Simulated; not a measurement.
Problem. Fr, configuration [Rn] 7s1 (the NIST ground configuration). Calculated with a radial shooting solver on a logarithmic mesh with Libxc functionals: scalar-relativistic Kohn-Sham, LDA (Slater exchange, Perdew-Wang correlation), spin-unpolarised, spherical densities, point nucleus; hard spherical wall at 4 bohr. Some entries of the table are withheld. Estimate them.

| orbital | occ. | eigenvalue (eV) | r(max) (bohr) | <r^2> (bohr^2) |
|---|---|---|---|---|
| 1s | 2 | -101332.4 | 0.008949 | 0.0003054 |
| 2s | 2 | (1) | 0.05253 | 0.004599 |
| 2p | 6 | -15661.18 | 0.04427 | 0.004007 |
| 3s | 2 | (2) | 0.1483 | (3) |
| 3p | 6 | -3754.564 | 0.1498 | 0.03105 |
| 3d | 10 | -2993.472 | 0.1221 | 0.02576 |
| 4s | 2 | -1095.222 | 0.3316 | 0.1385 |
| 4p | 6 | -830.8133 | 0.3521 | 0.1600 |
| 4d | 10 | -544.8584 | 0.3562 | 0.1767 |
| 4f | 14 | -234.2124 | 0.3138 | 0.1865 |
| 5s | 2 | -211.9594 | 0.7033 | (4) |
| 5p | 6 | -133.7173 | 0.7825 | 0.8096 |
| 5d | 10 | -48.1557 | 0.9093 | 1.240 |
| 6s | 2 | -20.6015 | 1.591 | 3.442 |
| 6p | 6 | -4.0399 | 1.944 | 4.732 |
| 6d | 0 | 14.7792 | 2.508 | 6.323 |
| 7s | 1 | 21.7098 | 2.925 | 6.994 |
| 7p | 0 | 35.6003 | 3.080 | 6.819 |

Solution. 
(1) 2s eigenvalue (eV): -18530.17
(2) 3s eigenvalue (eV): -4562.647
(3) 3s <r^2> (bohr^2): 0.02950
(4) 5s <r^2> (bohr^2): 0.6286

The calculation behind this took 0.21 s of wall time on one thread (processor not recorded).
